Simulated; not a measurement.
All-electron atom: Nb II in [Ar] 3d10 4s1.75 4p6 4d4.25 (fractional occupations, a model configuration).

Method: Dirac Kohn-Sham, AM05, spin-unpolarised, spherical densities, finite nucleus; open shells fill j = l - 1/2 first; Fermi nuclear charge, rms radius 4.324 fm; computed with a radial shooting solver on a logarithmic mesh with Libxc functionals.

Energy parts (eV):
total: -103823.584
kinetic: 107442.908
electron-nucleus: -250565.627
Hartree: 42422.461
exchange-correlation: -3123.326

Orbitals (lengths in bohr, moments of r in powers of bohr; r(90%) holds 90 % of the orbital's charge):
| orbital | occ. | eigenvalue (eV) | r(90%) | <r^4> | <r^2> |
|---|---|---|---|---|---|
| 1s1/2 | 2 | -18781.94 | 0.0647 | 8.013e-06 | 0.001760 |
| 2s1/2 | 2 | -2633.358 | 0.244 | 0.001496 | 0.02944 |
| 2p1/2 | 2 | -2418.336 | 0.220 | 0.0009975 | 0.02227 |
| 2p3/2 | 4 | -2322.749 | 0.226 | 0.001111 | 0.02364 |
| 3s1/2 | 2 | -444.9024 | 0.656 | 0.07919 | 0.2257 |
| 3p1/2 | 2 | -363.9355 | 0.665 | 0.08288 | 0.2247 |
| 3p3/2 | 4 | -348.4321 | 0.680 | 0.09078 | 0.2354 |
| 3d3/2 | 4 | -205.1365 | 0.692 | 0.09855 | 0.2242 |
| 3d5/2 | 6 | -202.2468 | 0.697 | 0.1015 | 0.2277 |
| 4s1/2 | 1.75 | -65.1350 | 1.69 | 3.540 | 1.523 |
| 4p1/2 | 2 | -42.7393 | 1.90 | 5.689 | 1.880 |
| 4p3/2 | 4 | -40.6171 | 1.95 | 6.286 | 1.975 |
| 4d3/2 | 4 | -9.5801 | 3.28 | 51.89 | 4.988 |
| 4d5/2 | 0.25 | -9.4071 | 3.32 | 54.36 | 5.102 |
| 5s1/2 | 0 | -9.3765 | 4.95 | 255.9 | 12.85 |
| 5p1/2 | 0 | -5.7500 | 6.34 | 683.3 | 20.70 |
| 5p3/2 | 0 | -5.5879 | 6.48 | 744.1 | 21.63 |

The highest occupied level is 4d5/2 at -9.407 eV. Summed over all electrons, <r^2> = 39.86 bohr^2, which gives a Langevin (diamagnetic) susceptibility term of -31.6 x 10^-6 cm^3/mol.

The calculation behind this took 0.13 s of wall time on one thread (processor not recorded).
